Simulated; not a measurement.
Harmonic frequencies (cm⁻¹) at PBE0-D4/def2-TZVP from the program: 51, 114, 151, 344, 378, 447, 601, 746, 837, 981, 1005, 1081, 1172, 1238, 1322, 1385, 1447, 1468, 1475, 3038, 3099, 3107, 3178, 3208.

Each molecule was computed in one conformer, which needn't be the lowest.

(1) Which molecule is it?
A. `N=C=N[SiH2][GaH2]`
B. `NC#CCO`
C. `CC(=S)CI`
D. `C[SiH]1CO1`

Results:

(1) C.

Wall-clock times of runs on species here: PBE0-D4/def2-TZVP vibrational analysis (4 runs), 2.1 to 4 min each. They ran on 2 to 4 threads of various AMD EPYC and Arm Neoverse processors, plus one NVIDIA H100 GPU for one of the runs. Shared hosts and GPUs; development build.
